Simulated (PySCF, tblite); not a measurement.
Isomers of C5H7F2NOSi. Level: GFN2-xTB in tblite, geometry and Hessian alike; calculated harmonic values, unscaled, isolated species. Against measured fundamentals such values can be off by several per cent, at times by over 20. Modes of hydrogen on silicon can be 10 to 20 % off. One conformer each.

Electronic energies: PBE0-D3(BJ)/def2-SVP at its own geometries (PySCF, gas phase).

| SMILES | electronic energy, lowest = 0 (kcal/mol) |
| --- | --- |
| N#C[C@@]1(C(F)F)CCO[SiH2]1 | 0.0 |
| N#C[C@]1(C(F)F)CO[SiH2]C1 | 1.8 |
| N#CC(F)(F)O[C@H]1CC[SiH2]1 | 43.8 |

Question: How do GFN2-xTB zero-point energies change the relative energies?

Answer: 
| SMILES | ZPE (kcal/mol) | of it from modes above 1550 cm⁻¹ | electronic (kcal/mol) | with ZPE, lowest = 0 (kcal/mol) | lowest mode (cm⁻¹) | rings |
| --- | --- | --- | --- | --- | --- | --- |
| N#C[C@@]1(C(F)F)CCO[SiH2]1 | 71.6 | 31.3 | 0.0 | 0.0 | 64 | 1 |
| N#C[C@]1(C(F)F)CO[SiH2]C1 | 71.2 | 31.3 | 1.8 | 1.4 | 64 | 1 |
| N#CC(F)(F)O[C@H]1CC[SiH2]1 | 69.8 | 31.5 | 43.8 | 42.0 | 33 | 1 |

The zero-point energies span 1.8 kcal/mol, from `N#CC(F)(F)O[C@H]1CC[SiH2]1` to `N#C[C@@]1(C(F)F)CCO[SiH2]1`. The order is unchanged.

Question: And how do the electronic energies of GFN2-xTB itself compare?

Answer: `N#C[C@@]1(C(F)F)CCO[SiH2]1` 0.0; `N#C[C@]1(C(F)F)CO[SiH2]C1` 4.4; `N#CC(F)(F)O[C@H]1CC[SiH2]1` 58.7 kcal/mol, lowest = 0. Against the energies above, taken from the same isomer `N#C[C@@]1(C(F)F)CCO[SiH2]1`, the largest difference is 14.9 kcal/mol. The two levels were optimised apart and needn't hold the same conformer.

Question: What do entropy and thermal enthalpy add at 298.15 K and 1 bar (rigid rotor, harmonic oscillator, one conformer each)?

Answer: 
```tsv
SMILES	point group	symmetry number	S (cal/(mol K))	H − H(0) (kcal/mol)	ZPE + H − H(0) − TS (kcal/mol)
N#C[C@@]1(C(F)F)CCO[SiH2]1	C1	1	100.7	7.17	48.7
N#C[C@]1(C(F)F)CO[SiH2]C1	C1	1	100.9	7.17	48.3
N#CC(F)(F)O[C@H]1CC[SiH2]1	C1	1	104.3	7.45	46.1
```

Wall time of the runs with 17 atoms in the input: PBE0-D3(BJ)/def2-SVP geometry optimisation in PySCF (3 runs), 2.7 to 3.1 min each. They ran on one thread of Arm Neoverse V1 or Intel Xeon 6975P-C. The times give a sense of scale. The hosts were shared with other jobs, which can slow a run.
